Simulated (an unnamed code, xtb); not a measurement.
**Relative energy of two isomers of C5H2FNS**

We compare X, `N#Cc1cc(F)cs1`, a singlet, with Y, `N#Cc1sccc1F`, a singlet. Both are isolated molecules in the gas phase, relaxed with B3LYP-D3(BJ)/def2-SVP.

X (Å):

| atom | x (Å) | y (Å) | z (Å) |
| --- | --- | --- | --- |
| C | -2.5583 | 1.5233 | -2.5180 |
| C | -1.5251 | 1.2130 | -1.5983 |
| C | -0.7589 | 0.0639 | -1.5460 |
| C | 0.1770 | 0.1206 | -0.4817 |
| C | 0.1276 | 1.2777 | 0.2569 |
| F | 1.0263 | -0.8729 | -0.2319 |
| N | -3.4065 | 1.7857 | -3.2680 |
| S | -1.0859 | 2.3439 | -0.3421 |
| H | -0.8595 | -0.7761 | -2.2317 |
| H | 0.7446 | 1.5410 | 1.1134 |

Y (Å):

```yaml
atoms:
  - { symbol: C, position_ang: [-2.4467, 1.8664, -2.4201] }
  - { symbol: C, position_ang: [-1.4381, 1.1441, -1.7433] }
  - { symbol: C, position_ang: [0.3793, -0.4097, -1.0642] }
  - { symbol: C, position_ang: [0.0249, 0.4341, -0.0405] }
  - { symbol: C, position_ang: [-1.0127, 1.3166, -0.4376] }
  - { symbol: F, position_ang: [-1.5304, 2.2281, 0.3720] }
  - { symbol: N, position_ang: [-3.2751, 2.4560, -2.9834] }
  - { symbol: S, position_ang: [-0.5326, -0.1436, -2.5031] }
  - { symbol: H, position_ang: [1.1417, -1.1869, -1.0478] }
  - { symbol: H, position_ang: [0.4714, 0.4390, 0.9530] }
```

Energies in hartree; the thermal terms are from GFN2-xTB frequencies at re-optimised GFN2-xTB minima (ideal gas, soft modes damped towards free rotors, one conformer each, 298.15 K, 1 atm) and include the zero-point energy:

```
                              X           Y
E, CCSD(T)/def2-SVP  −742.662489  −742.663261
    E, MP2/def2-SVP  −742.588947  −742.589246
  E, MP2/def2-TZVPP  −743.402090  −743.401477
  zero-point energy     0.055707     0.055828
       H(298 K) − E     0.063512     0.063637
       G(298 K) − E     0.024026     0.024145
```

Correct the CCSD(T) difference for the basis set by the MP2 change, then work out ΔE, ΔE₀, ΔH and ΔG for X → Y in kcal/mol (1 Eh = 627.51 kcal/mol) and the equilibrium ratio [Y]/[X].

1. Differences Y − X: CCSD(T) −0.000772, MP2 in the small set −0.000299, MP2 in the large set +0.000613 Eh.
2. ΔE = −0.000772 + (+0.000613 − (−0.000299)) = +0.000140 Eh = +0.09 kcal/mol.
3. ΔE₀ = ΔE + ΔZPE = +0.000140 + (+0.000121) Eh = +0.16 kcal/mol.
4. ΔH = ΔE + (+0.000125) Eh = +0.17 kcal/mol.
5. ΔG = ΔE + (+0.000119) Eh = +0.16 kcal/mol, so ΔS = (ΔH − ΔG)/T = +0.1 J/(mol K).
6. kT = 0.9442 mEh, so K = [Y]/[X] = exp(−ΔG/kT) = exp(−0.27) ≈ 0.76.

The two are too close for this level to say which is favoured. An error of 1 kcal/mol in ΔG would change K by a factor of 5.4. Mirror images and further conformers aren't counted.

As drawn, both hold the same kinds of bond in the same numbers.

Other levels gave ΔE = +0.7 (GFN2-xTB); −1.4 (HF/STO-3G, GFN2-xTB geometries); −0.6 (r2SCAN-D4/def2-SVP, GFN2-xTB geometries); −0.5 (B3LYP-D3(BJ)/def2-SVP); −0.8 (HF/def2-SVP); −0.2 (MP2/def2-SVP); −0.5 (CCSD(T)/def2-SVP) kcal/mol. The correlated steps freeze 12 core orbitals. Programs: unnamed code, xtb 6.7.1.

Wall time of the runs with 10 atoms in the input: unnamed code (10 runs), 0.41 to 30 s each. They ran on 2 threads of Intel Xeon at 2.7 GHz. Each time covers all that its run computed. The hosts were shared with other jobs. The unnamed code was a development build.
